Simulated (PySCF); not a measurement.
A structure optimised at r2SCAN-D4/def2-SVP, used in a PySCF frequency run:

```xyz
14

C     -2.5830    -0.5011     0.0129
C     -1.4631    -0.0316     0.9465
C     -0.1234    -0.1569     0.3153
N      0.8797    -0.8439     0.7920
C      1.8721    -0.7191    -0.3492
B      0.8948     0.4704    -0.6799
F      1.1232     1.7340    -1.0149
H     -3.5665    -0.3700     0.4882
H     -2.4677    -1.5667    -0.2399
H     -2.5816     0.0702    -0.9288
H     -1.4650    -0.6054     1.8887
H     -1.6251     1.0312     1.2031
H      2.9044    -0.5248    -0.0158
H      1.8455    -1.6330    -0.9583
```

Problem. Write its SMILES and formula.

Solution. CCC1=NCB1F, C4H7BFN

Problem. What are its rotational constants (standard atomic weights)?

Solution. 4.3056, 1.8235, 1.4394 GHz
